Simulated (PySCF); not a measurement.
Intended: CdI2, charge +1, doublet, geometry from GFN2-xTB (such geometries of metal compounds can be far from the true shape) (a state made from the parent by changing its charge; the spin is typed, not shown lowest) (core potentials on Cd, I), B3LYP/def2-SVP in PySCF.

PySCF was given this input:
```python
from pyscf import gto, scf, dft

mol = gto.M(
    atom='''
Cd   -0.02135930    0.00986032    0.01528230
I    -0.24305620    2.07466686   -1.70162621
I     0.26240047   -2.08359696    1.68778564
''',
    basis='def2-svp',
    ecp={'Cd': 'def2-svp', 'I': 'def2-svp'},
    charge=1,
    spin=1,
    verbose=3,
)

mf = dft.RKS(mol)
mf.xc = 'b3lyp'
mf.kernel()
mf.analyze()
```

It wrote (shortened):

```
converged SCF energy = -763.137938762507
**** MO energy ****
                Roothaan           | alpha              | beta
MO #1   energy= -7.05544173446494  | -7.05653544223836  | -7.05434802669152  occ= 2
MO #2   energy= -7.05543982946585  | -7.05653352835309  | -7.05434613057863  occ= 2
MO #3   energy= -5.07658641623256  | -5.07706346076117  | -5.07610937170395  occ= 2
MO #4   energy= -5.07658530918155  | -5.07706228816258  | -5.07610833020052  occ= 2
MO #5   energy= -5.07538473650831  | -5.07766751639523  | -5.07310195661635  occ= 2
MO #6   energy= -5.07538163275325  | -5.07766444529572  | -5.0730988202153   occ= 2
MO #7   energy= -5.06533855566873  | -5.06581275109503  | -5.06486436024244  occ= 2
MO #8   energy= -5.06533577910467  | -5.06580997354531  | -5.06486158466404  occ= 2
MO #9   energy= -4.4210702858897   | -4.42132811458935  | -4.42081245719008  occ= 2
MO #10  energy= -2.92609388354744  | -2.92645865780422  | -2.92572910929067  occ= 2
MO #11  energy= -2.92543368739641  | -2.92579464410793  | -2.92507273068489  occ= 2
MO #12  energy= -2.92512282557426  | -2.9251975984355   | -2.92504805271302  occ= 2
MO #13  energy= -2.1271828449715   | -2.12870761077507  | -2.12565807916793  occ= 2
MO #14  energy= -2.12716567637118  | -2.12869362011246  | -2.12563773262991  occ= 2
MO #15  energy= -2.12689225684337  | -2.1285288153138   | -2.12525569836998  occ= 2
MO #16  energy= -2.12688724504255  | -2.12852516016288  | -2.12524932992182  occ= 2
MO #17  energy= -2.11857519170723  | -2.11892876635881  | -2.11822161705566  occ= 2
MO #18  energy= -2.11855727592236  | -2.11891056030567  | -2.11820399153905  occ= 2
MO #19  energy= -2.1173692458675   | -2.1189903400138   | -2.1157481517212   occ= 2
MO #20  energy= -2.11736111055228  | -2.11898312736519  | -2.11573909373938  occ= 2
MO #21  energy= -2.11500960131442  | -2.11589970766377  | -2.11411949496507  occ= 2
MO #22  energy= -2.11499357662489  | -2.11588263521807  | -2.11410451803171  occ= 2
MO #23  energy= -0.899984134310994 | -0.907127051283357 | -0.892841217338622 occ= 2
MO #24  energy= -0.888647906494632 | -0.896755470596394 | -0.880540342391654 occ= 2
MO #25  energy= -0.772263030839777 | -0.773118579965252 | -0.771407481807116 occ= 2
MO #26  energy= -0.771497475497212 | -0.771609706711259 | -0.771385244283158 occ= 2
MO #27  energy= -0.769578992348813 | -0.770377822166466 | -0.768780162531158 occ= 2
MO #28  energy= -0.768715095684486 | -0.768819862566012 | -0.768610328802967 occ= 2
MO #29  energy= -0.768534600849261 | -0.768797118484154 | -0.768272083214375 occ= 2
MO #30  energy= -0.545593366773593 | -0.547417468532576 | -0.543769265014614 occ= 2
MO #31  energy= -0.504875399615231 | -0.507739411641049 | -0.502011387589459 occ= 2
MO #32  energy= -0.468847428269563 | -0.49045457911416  | -0.447240277439668 occ= 2
MO #33  energy= -0.467748187993487 | -0.470644871145698 | -0.46485150484122  occ= 2
MO #34  energy= -0.460375032445699 | -0.463385717370061 | -0.457364347517143 occ= 2
MO #35  energy= -0.451585695651128 | -0.48384445285483  | -0.419326938365164 occ= 1
MO #36  energy= -0.297187204340269 | -0.298859675189475 | -0.295514733491065 occ= 0
MO #37  energy= -0.210639378336515 | -0.212348504585647 | -0.208930252087581 occ= 0
MO #38  energy= -0.207178359154995 | -0.20740441852478  | -0.206952299785188 occ= 0
MO #39  energy= -0.0993441999190319 | -0.100467309117856 | -0.0982210907206619 occ= 0
MO #40  energy= -0.0835061405652331 | -0.0842323707791165 | -0.0827799103513553 occ= 0
MO #41  energy= 0.00724804487602349 | 0.00490177281362219 | 0.00959431693885971 occ= 0
MO #42  energy= 0.102498933711746  | 0.101923155110304  | 0.103074712313187  occ= 0
MO #43  energy= 0.105548313270675  | 0.105479464941102  | 0.105617161600244  occ= 0

WARN: System has nonzero charge 1; the dipole moment is origin-dependent.
Location of origin: [0. 0. 0.]

Dipole moment(X, Y, Z, Debye): -0.05378,  0.02475,  0.03639
```

Diagnose this run.

A restricted method was typed for an open shell. The run ends without an error, but with the result of another method (restricted open-shell): -763.13794 Eh against -763.13863 Eh for the correct input (0.431 kcal/mol). Mend: use the unrestricted one.
```diff
-mf = dft.RKS(mol)
+mf = dft.UKS(mol)
 mf.xc = 'b3lyp'
```
